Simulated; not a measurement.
The numbers below are computed, except where a source is named.
N+, 6 electrons, occupied as [He] 2s2 2p2.

Code: a radial shooting solver on a logarithmic mesh with Libxc functionals. Model: scalar-relativistic Kohn-Sham, PBE, spin-unpolarised, spherical densities, point nucleus.

Energy parts (hartree):
part                      energy
total                  -53.95357
kinetic                 53.86923
electron-nucleus      -123.89758
Hartree                 22.26086
exchange-correlation    -6.18608

Orbitals (lengths in bohr, moments of r in powers of bohr; <r^-3> diverges for s and p1/2; r(max) is where P^2 peaks):
orbital  occ.  eigenvalue (hartree)  <r^-3>  r(max)    <r^4>
1s          2             -14.76144       -  0.1482  0.01339
2s          2              -1.19296       -  0.9880    6.435
2p          2              -0.76028   3.866  0.9181    9.569

The highest occupied level is 2p at -20.688 eV. For comparison, the ionisation energy in NIST's Atomic Spectra Database is 29.601 eV (semi-empirical). In exact Kohn-Sham theory the highest level is minus the ionisation energy, but local and semilocal functionals leave it too shallow, through self-interaction and a potential that decays too fast; potentials with the right tail come closer. Summed over all electrons, <r^2> = 7.977 bohr^2, which gives a Langevin (diamagnetic) susceptibility term of -6.32 x 10^-6 cm^3/mol.

Beside tabulated values, note that spin-unpolarised runs miss the spin-polarisation part of the exchange energy of open shells.

The run behind this took 0.04 s of wall time on one thread (processor not recorded).
